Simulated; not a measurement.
Geometry (Å), basis def2-TZVPD:
```xyz
4

Ge     0.12480    -0.15345     0.38923
F     -1.03543     1.26252     0.24929
F      1.34647     0.50266    -0.81397
F     -0.75476    -1.21959    -0.81924
```

Output of a run of the program:

```
WARN dft: RAYON_NUM_THREADS=1 ignored (pool sized by the plan → 1); use --threads N
Functional definition: SVWN5
integrals: 0.09 GiB planned
964 factors; their error is unknown
mean field: 0.60 GiB planned
mean field evaluation 1: about -64540.6259 eV, gradient 3.1e1 eV
mean field evaluation 2: about -64539.5049 eV, gradient 4.6e1 eV
mean field evaluation 4: about -64541.5558 eV, gradient 1.3e0 eV
mean field evaluation 8: about -64541.5499 eV, gradient 1.1e-2 eV
mean field -64541.54992039 eV, -2371.8582117406 hartree, gradient 7.6e-5 eV, S^2 0.000000; 0 other end points of the search recorded, 0 dependent functions left out
the calculation of the forces begins
reference -64541.54996137 eV, -2371.8582132467 hartree; 30, 30 occupied and 144, 144 virtual orbitals, 964 factors
Total energy: -64541.54996137 eV, -2371.8582132467 hartree
Atom 0 at     0.124795    -0.153448     0.389227 Å, force    -0.190240     0.233920    -0.594027 eV/Å
Atom 1 at    -1.035431     1.262515     0.249287 Å, force     0.276501    -0.337429     0.027261 eV/Å
Atom 2 at     1.346474     0.502663    -0.813968 Å, force    -0.295524    -0.155117     0.282750 eV/Å
Atom 3 at    -0.754759    -1.219587    -0.819238 Å, force     0.209263     0.258626     0.284016 eV/Å
Dipole moment:     0.117275    -0.144201     0.365771 e Å
```

Question: Write an input that produces this run.

Answer: This is not unique; one that fits is 
Input:
```yaml
crystal:
  periodic: [false, false, false]
  atoms:
    - {symbol: Ge, position_ang: [0.12479530, -0.15344757, 0.38922737]}
    - {symbol: F, position_ang: [-1.03543107, 1.26251534, 0.24928679]}
    - {symbol: F, position_ang: [1.34647377, 0.50266349, -0.81396818]}
    - {symbol: F, position_ang: [-0.75475931, -1.21958748, -0.81923815]}
basis:
  gaussian:
    orbitals: def2-TZVPD
hamiltonian:
  xc: {name: SVWN5}
total_charge: -1
output: {forces: true}
```
